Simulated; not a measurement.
Reaction (formal exchange of groups at a B–S bond): `SB1N[SiH2]1` + `C=C=CCF` → `FCB1N[SiH2]1` + `C=C=CS`

Program: an electronic-structure code. Geometries: PBE0-D4/def2-TZVP. ΔE: electronic, gas phase. CCSD(T)/CBS adds triple-zeta CCSD(T) − MP2 to the extrapolated MP2 energy (def2 sets, frozen cores). DFT in def2-TZVPP. B3LYP here is the variant with VWN-RPA as its local correlation; programs differ in this. Each species was taken in one conformer, which may not be the lowest.

Is it downhill or uphill in electronic energy at CCSD(T)/CBS, and by how much? (Estimate.)

The calculation gave: Uphill: ΔE = +22.6 kcal/mol.

What do these levels give: PBE-D4, r2SCAN-D4, PBE0-D4, B3LYP-D4, PBE, r2SCAN, PBE0, SCS-MP2/def2-TZVPP, CCSD/def2-TZVPP, CCSD(T)/def2-TZVPP, HF/def2-QZVPP, CCSD/CBS(def2)? (Best estimate.)

The calculation gave: PBE-D4 21.4, r2SCAN-D4 22.5, PBE0-D4 22.2, B3LYP-D4 21.5, PBE 21.3, r2SCAN 22.5, PBE0 22.2, SCS-MP2/def2-TZVPP 23.0, CCSD/def2-TZVPP 22.9, CCSD(T)/def2-TZVPP 22.8, HF/def2-QZVPP 23.5, CCSD/CBS(def2) 22.6 kcal/mol.

Largest T1 diagnostic among the species: 0.014.

From PBE to PBE0 (25 % exact exchange), in def2-TZVPP and without D4, ΔE moves by +0.9 kcal/mol.

Wall times of runs on species here (8 to 10 atoms): PBE-D4/def2-TZVPP single point (4 runs), 1.9 to 2.2 s each; PBE0-D4/def2-TZVP vibrational analysis (3 runs), 73 s to 1.7 min each. They ran on 2 to 4 threads of various Arm Neoverse and Intel Xeon processors (where recorded). Some hosts were shared, so the times are rough. The program was a development build.
